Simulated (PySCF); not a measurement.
Predicted microwave data (PySCF 2.14.0, PBE0-D3(BJ)/def2-SVP geometry optimisation, gas phase) for one isomer of C4H14AsB:

```
Rotational constants : A = 2878, B = 1114, C = 849.9 MHz
Dipole components    : |μa| = 1.92 D, |μb| = 2.35 D, |μc| = 0.80 D
Inertial defect      : -34.58 u·Å²
κ                    : -0.74
```

**Question.** Which candidate fits, each taken in the one conformer that was computed?
A. `[BH3-:1][AsH2+:2][C@@H:3]([CH3:4])[CH2:5][CH3:6]` with B1–As2–C3–C4 176°, As2–C3–C5–C6 171°
B. `CC(C)(C)[BH2-][AsH3+]`
C. `[CH3:1][CH2:2][CH2:3][B@@H-:4]([CH3:5])[AsH3+:6]` with C1–C2–C3–B4 -175°, C2–C3–B4–C5 -175°

**Answer.** C. It is CCC[B@@H-](C)[AsH3+], an asymmetric top, point group C1. The candidates at the same level (rigid rotor, commonest isotopes):

| SMILES | A (MHz) | B (MHz) | C (MHz) | μa (D) | μb (D) | μc (D) | Δ (u·Å²) | point group | rotor |
| --- | --- | --- | --- | --- | --- | --- | --- | --- | --- |
| CCC[B@@H-](C)[AsH3+] | 2878 | 1114 | 849.9 | 1.92 | 2.35 | 0.80 | -34.58 | C1 | asymmetric top |
| CC(C)(C)[BH2-][AsH3+] | 4129 | 1046 | 1041 | 3.24 | 1.58 | 0.01 | -119.68 | near Cs | – |
| [BH3-][AsH2+][C@@H](C)CC | 3694 | 1308 | 1035 | 3.36 | 3.46 | 0.58 | -35.26 | C1 | asymmetric top |

`[BH3-][AsH2+][C@@H](C)CC` has A 28 % too high; `CC(C)(C)[BH2-][AsH3+]` has A 43 % too high. No structure here is proved a minimum.

Time and hardware: 3 timed runs behind this (PBE0-D3(BJ)/def2-SVP geometry optimisation; inputs of 20 atoms) took 96 s to 11 min of wall time each, on one thread (processor not recorded).
